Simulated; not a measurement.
Species: Rh. Configuration: [Kr] 4d7.5 5s1 5p0.5 (fractional occupations, a model configuration).

Method: scalar-relativistic Kohn-Sham, PBE, spin-unpolarised, spherical densities, point nucleus; computed with a radial shooting solver on a logarithmic mesh with Libxc functionals.

Energy parts (eV):
total: -130179.503
kinetic: 134822.878
electron-nucleus: -314114.030
Hartree: 52876.957
exchange-correlation: -3765.309

Orbitals (lengths in bohr, moments of r in powers of bohr):
orbital  occ.  eigenvalue (eV)   <1/r>
1s          2        -23041.60   47.05
2s          2        -3342.831   10.65
2p          6        -2996.070   10.32
3s          2        -599.5997   3.711
3p          6        -485.6023   3.534
3d         10        -303.3585   3.307
4s          2         -85.1437   1.402
4p          6         -53.0026   1.254
4d        7.5          -8.1399  0.8855
5s          1          -5.4000  0.4068
5p        0.5          -1.5243  0.2682

The highest occupied level is 5p at -1.524 eV. The density falls to 0.001 e/bohr^3 at r = 4.58 bohr.

Time and hardware: the calculation behind this took 0.11 s on one thread (processor not recorded).
